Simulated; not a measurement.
Species: Md+. Configuration: [Rn] 5f13 7s1. Method: scalar-relativistic Kohn-Sham, LDA (Slater exchange, Perdew-Wang correlation), spin-unpolarised, spherical densities, point nucleus; computed with a radial shooting solver on a logarithmic mesh with Libxc functionals.

Normalised radial functions P(r) = r R(r), r in bohr:

```
   r/bohr * 5s, o 5d, + 5f (the largest magnitude, 1.65, reaches the edge; | marks zero, & curves that meet)
0.0006835                             &  *
 0.001096                             &   *
 0.001771                             &    *
 0.002839                             &    *
 0.004588                             &     *
 0.007356                             &   *
  0.01189                             &*
  0.01906                        *    +o
   0.0308                     *       +  o
  0.04938                           * |+     o
   0.0798                             |  +     o*
   0.1279                             | o  *+
   0.2067             *   o           |        +
   0.3315                        o    | +*
   0.5357                 +           |                  o       *
   0.8657            +                |          *      o
    1.388                  +          |*   o
    2.243                         +   &
    3.596                            +&
    5.811                             &
    9.316                             &
```

5s: eigenvalue -462.57 eV, 4 radial nodes at r = 0.0128, 0.0543, 0.141, 0.319 bohr, <r> = 0.555 bohr, 90 % of the charge inside 0.781 bohr. 5d: eigenvalue -148.51 eV, 2 radial nodes at r = 0.138, 0.368 bohr, <r> = 0.729 bohr, 90 % of the charge inside 1.06 bohr. 5f: eigenvalue -12.562 eV, 1 radial node at r = 0.363 bohr, <r> = 1.09 bohr, 90 % of the charge inside 1.76 bohr.

Run time: the calculation behind this took 0.22 s (wall time) on one thread (processor not recorded).
